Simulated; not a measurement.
C₁₀H₁₈Ge⁺, that is Ge(vinyl)3(tBu) with one electron fewer. Total charge 1; doublet. Geometry PBE-D4/def2-SVP, that of the neutral singlet.

```xyz
29

Ge   -0.420   -0.339   -0.104
C    -0.760   -1.515    1.427
C    -1.389   -1.131    2.555
H    -0.387   -2.554    1.359
H    -1.790   -0.109    2.679
H    -1.539   -1.819    3.406
C    -1.735    1.114   -0.150
C    -3.035    0.963    0.168
H    -1.389    2.111   -0.481
H    -3.446   -0.006    0.503
H    -3.755    1.799    0.108
C    -0.553   -1.388   -1.754
C    -1.439   -1.131   -2.734
H     0.146   -2.236   -1.882
H    -2.164   -0.303   -2.655
H    -1.487   -1.738   -3.657
C     1.431    0.430    0.049
C     2.437   -0.728    0.135
C     1.494    1.283    1.324
C     1.711    1.288   -1.193
H     3.475   -0.335    0.228
H     2.249   -1.374    1.017
H     2.412   -1.370   -0.770
H     1.267    0.685    2.231
H     0.777    2.130    1.294
H     2.512    1.716    1.454
H     1.004    2.140   -1.279
H     1.637    0.697   -2.129
H     2.737    1.718   -1.147
```

(1) Estimate the α-spin orbital energies around the gap (eV) with PBE-D4/def2-SVP, BLYP-D4/def2-SVP, PBE0-D4/def2-SVP.

Answers

(1) 
```csv
orbital,PBE-D4/def2-SVP,BLYP-D4/def2-SVP,PBE0-D4/def2-SVP
HOMO−5,-11.60,-11.45,-12.93
HOMO−4,-11.56,-11.39,-12.89
HOMO−3,-11.20,-11.08,-12.45
HOMO−2,-11.01,-10.82,-12.17
HOMO−1,-10.77,-10.58,-11.98
HOMO,-10.69,-10.51,-11.74
LUMO,-5.78,-5.59,-4.79
LUMO+1,-5.39,-5.23,-4.27
LUMO+2,-5.19,-5.02,-4.08
LUMO+3,-3.00,-2.95,-2.12
LUMO+4,-2.76,-2.63,-1.84
LUMO+5,-2.63,-2.56,-1.63
β HOMO,-10.59,-10.41,-11.59
β LUMO,-10.31,-10.14,-9.94
```

Wall time of the runs with 29 atoms in the input: BLYP-D4/def2-SVP single point, 4.1 s; PBE-D4/def2-SVP single point, 4.4 s; PBE0-D4/def2-SVP single point, 8.5 s. They ran on 4 threads of AMD EPYC 9R45. Launch command: `dft run in.yaml --threads 4 --pin off --events-out ev --progress --plain --max-ram 6963MiB`. Each time covers all that its run computed. The hosts were shared, so the times are rough. The program was a development build.
